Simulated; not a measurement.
(1) Predict a relaxed structure of Nb(C5H4Me)2H2 (C₁₂H₁₆Nb), charge 0, doublet, at PBE-D4/def2-SVP.

## Answers

(1) 
```xyz
29

Nb    0.071   -0.121    0.026
C     1.910    1.404   -0.421
C     1.911    2.579   -1.354
C     1.632    1.443    0.987
C     1.886    0.151    1.545
C     2.318   -0.704    0.479
C     2.329    0.066   -0.730
H     1.724    2.266   -2.398
H     2.896    3.095   -1.322
H     1.132    3.313   -1.075
H     1.302    2.329    1.541
H     1.775   -0.129    2.600
H     2.608   -1.757    0.575
H     2.631   -0.289   -1.724
C    -2.212   -0.897    0.322
C    -3.370   -0.119    0.875
C    -1.873   -1.032   -1.066
C    -0.803   -1.973   -1.191
C    -0.465   -2.422    0.127
C    -1.330   -1.757    1.057
H    -3.193    0.178    1.926
H    -4.296   -0.733    0.843
H    -3.551    0.802    0.288
H    -2.374   -0.514   -1.892
H    -0.334   -2.296   -2.129
H     0.307   -3.159    0.378
H    -1.342   -1.895    2.146
H    -0.850    1.160    0.819
H    -0.437    1.011   -1.232
```
Point group C2 (tolerance 0.1 Å). The metal has 12 neighbours: C 2.43 Å, C 2.41 Å, C 2.38 Å, C 2.37 Å, C 2.39 Å, C 2.43 Å, C 2.41 Å, C 2.38 Å, C 2.36 Å, C 2.39 Å, H 1.77 Å, H 1.77 Å. This is one stationary point.

In the def2 sets Nb takes a core potential; there is no spin–orbit coupling.

The PBE-D4/def2-SVP relaxation behind this (29 atoms in its input) needed 85 s on one NVIDIA H100 GPU, with 2 threads of AMD EPYC 7R13. Command: `dft run in.yaml --threads 2 --pin off --events-out ev --progress --plain --max-ram 22528MiB --backend cuda --devices 0, --max-vram 18GiB`. The host and GPU were shared with other jobs. The program was a development build.
